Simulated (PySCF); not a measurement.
AlH₆P, neutral, multiplicity 1. Atoms are numbered in the order given.

```xyz
8

Al     0.0000     0.0000     1.3769
H      1.3824    -0.7981     1.5593
H      0.0000     1.5962     1.5593
H     -1.3824    -0.7981     1.5593
P      0.0000     0.0000    -1.1379
H      1.0714     0.6186    -1.8363
H     -1.0714     0.6186    -1.8363
H      0.0000    -1.2371    -1.8363
```

Geometry: PBE-D3(BJ)/def2-TZVP.

Level of theory: C-PCM-B3LYP/def2-SVP run with PySCF 2.14.0.

The values are the electrostatic part of the solvation free energy, E(continuum) − E(gas) at the gas-phase geometry, in a cavity of scaled van der Waals radii (PySCF's table); cavitation and dispersion terms are not included. A continuum can't describe solvent molecules that bind to the metal. In vacuum the orbital gap is 7.40 eV. The dipole moment in vacuum is 4.32 D.

Q: Estimate the values in water (ε = 78.36), dimethylsulfoxide (ε = 46.83), toluene (ε = 2.37). (Estimate from the structure and the level; the computed values follow.)

A: 
```csv
solvent,ε,ΔG(elec) (kcal/mol),dipole (D),gap (eV)
water,78.36,-8.0,5.53,8.08
dimethylsulfoxide,46.83,-7.9,5.52,8.08
toluene,2.37,-4.3,4.96,7.83
```
